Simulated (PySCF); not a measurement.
# Computed properties of Mg(Br)(SiH3) (BrH3MgSi), SMILES [SiH3][Mg][Br]

BrH3MgSi, SMILES [SiH3][Mg][Br]. Coordinates come from a TPSSh-D3(BJ)/def2-TZVP optimisation. One conformer was computed; it need not be the lowest. All values are computed for the isolated molecule unless a solvent is named; none is compared with measurement here.

**Structure.** The optimised structure has C3v symmetry. All 12 harmonic modes at TPSSh-D3(BJ)/def2-TZVP (PySCF) are real, so it is a minimum. With heavy atoms numbered as in [Mg:1]([Br:2])[SiH3:3], the shortest bond between them is Mg1–Br2 at 2.350 Å and the longest Mg1–Si3 at 2.570 Å.

**Vibrations.** The strongest infrared lines (harmonic, unscaled, degenerate partners summed) lie at 864 cm⁻¹ (316 km/mol, H 92 %, Si 8 %), 2206 cm⁻¹ (185 km/mol, H 96 %), 956 cm⁻¹ (90 km/mol, H 98 %). The softest mode is at 78 cm⁻¹ and the zero-point energy is 15.8 kcal/mol.

**Electronic structure.** CAM-B3LYP/def2-TZVPD (PySCF) places the frontier levels at -8.71 and -0.60 eV, a gap of 8.11 eV, and gives a dipole moment of 1.50 D and a mean polarisability of 85.8 bohr³.

**Excitations.** TDA-PBE0/def2-SVPD (PySCF) has S1 at 5.44 eV (228 nm, f = 0.122, bright); the most intense of the 10 singlets computed lies at 5.67 eV (f = 0.55). Strengths of degenerate partners are summed. T1 (TDA) is at 4.41 eV, 1.03 eV under S1. No vertical singlet excitation falls in the visible range (under 3.1 eV).

**NMR.** GIAO shifts at KT2/pcSseg-2 (PySCF) (non-relativistic, atoms alike by connectivity averaged): ¹H at 3.2 ppm against TMS; ²⁹Si at -148.4 ppm against TMS. Without spin–orbit terms, shifts of atoms bonded to Cl or Br come out too high.
